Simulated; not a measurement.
Question: Isoelectronic series with 42 electrons, all held in the configuration [Kr] 4d6, which need not be the ground one along the series. Method: scalar-relativistic Kohn-Sham, BLYP, spin-unpolarised, spherical densities, point nucleus; computed with a radial shooting solver on a logarithmic mesh with Libxc functionals. Total energies (hartree) and orbital eigenvalues (hartree):

ion    E (hartree)         4d         4p         4s
Po42+  -21071.8389  -77.24210  -87.14577  -96.57021
At43+  -21675.2012  -80.49322  -90.70736  -100.5799
Rn44+  -22289.3277  -83.80994  -94.34249  -104.6846
Fr45+  -22914.3769  -87.19236  -98.05150  -108.8856
Ra46+  -23550.5142  -90.64058  -101.8347  -113.1846
Ac47+  -24197.9129  -94.15467  -105.6926  -117.5831
Th48+  -24856.7546  -97.73475  -109.6254  -122.0828
Pa49+  -25527.2296  -101.3809  -113.6335  -126.6854
U50+   -26209.5378  -105.0932  -117.7174  -131.3930
Np51+  -26903.8891  -108.8718  -121.8773  -136.2073
Pu52+  -27610.5044  -112.7168  -126.1138  -141.1306
Am53+  -28329.6165  -116.6283  -130.4273  -146.1649
Bk55+  -29806.3260  -124.6512  -139.2866  -156.5762
Cf56+  -30564.4566  -128.7628  -143.8334  -161.9581
Es57+  -31336.1525  -132.9414  -148.4588  -167.4612
Fm58+  -32121.7216  -137.1870  -153.1634  -173.0884
Md59+  -32921.4907  -141.4998  -157.9475  -178.8427
No60+  -33735.8080  -145.8798  -162.8116  -184.7274

Estimate the row of Cm54+.

Answer: E (hartree) -29061.4706; 4d -120.6064; 4p -134.8181; 4s -151.3126.

Run times: 19 timed runs behind this needed 0.15 to 0.17 s of wall time each (median 0.17 s), on one thread (processor not recorded).
